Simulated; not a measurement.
Te, 52 electrons, occupied as [Kr] 4d9.5 5s2 5p4 6s0.5 (fractional occupations, a model configuration).

Method: scalar-relativistic Kohn-Sham, LDA (Slater exchange, Perdew-Wang correlation), spin-polarised, spherical densities, finite nucleus; open shells are filled with parallel spins first (spin-orbit coupling, left out, can overturn this in heavy ions); Fermi nuclear charge, rms radius 4.7423 fm; computed with a radial shooting solver on a logarithmic mesh with Libxc functionals.

Energy parts (hartree):
| part | energy |
|---|---|
| total | -6787.87174 |
| kinetic | 7109.78800 |
| electron-nucleus | -16414.89863 |
| Hartree | 2686.79276 |
| exchange-correlation | -169.55387 |

Orbitals (lengths in bohr, moments of r in powers of bohr; r(90%) holds 90 % of the orbital's charge):
orbital	occ.	eigenvalue (hartree)	<r^4>	<1/r>	<r^2>	r(90%)
1s up	1	-1161.191	2.880e-06	55.51	0.001050	0.0500
1s down	1	-1161.189	2.880e-06	55.51	0.001050	0.0500
2s up	1	-178.3226	0.0004941	12.70	0.01697	0.185
2s down	1	-178.3155	0.0004941	12.70	0.01697	0.185
2p up	3	-160.2055	0.0003560	12.18	0.01341	0.171
2p down	3	-160.1989	0.0003560	12.18	0.01341	0.171
3s up	1	-35.66106	0.02155	4.538	0.1190	0.474
3s down	1	-35.65490	0.02154	4.538	0.1190	0.474
3p up	3	-29.77055	0.02264	4.319	0.1192	0.481
3p down	3	-29.76390	0.02263	4.319	0.1192	0.481
3d up	5	-20.83656	0.01999	4.087	0.1045	0.467
3d down	5	-20.82877	0.01998	4.087	0.1044	0.467
4s up	1	-6.25189	0.6402	1.830	0.6582	1.10
4s down	1	-6.22961	0.6393	1.830	0.6578	1.10
4p up	3	-4.41666	0.8942	1.673	0.7641	1.20
4p down	3	-4.39393	0.8912	1.673	0.7632	1.20
4d up	5	-1.73813	2.062	1.382	1.088	1.47
4d down	4.5	-1.71302	2.032	1.384	1.082	1.47
5s up	1	-0.68859	32.48	0.6475	4.593	2.94
5s down	1	-0.64284	33.08	0.6484	4.613	2.95
5p up	3	-0.32468	85.52	0.5175	7.174	3.74
5p down	1	-0.28067	94.36	0.5114	7.444	3.83
5d up	0	-0.00587	21690	0.1574	96.13	14.6
6s up	0.5	-0.05837	3801	0.1920	48.72	9.74
6s down	0	-0.04466	5306	0.1781	56.79	10.6
6p up	0	-0.01939	16890	0.1314	101.5	14.1
6p down	0	-0.01223	28920	0.1166	130.0	16.0

The highest occupied level is 6s up at -1.588 eV. The electron density at the nucleus is 2.34e+05 e/bohr^3 (large components only). Summed over all electrons, <r^2> = 80.85 bohr^2, which gives a Langevin (diamagnetic) susceptibility term of -64 x 10^-6 cm^3/mol. Spin moment in Bohr magnetons: 3.

Timing: the calculation behind this took 0.29 s of wall time on one thread (processor not recorded).
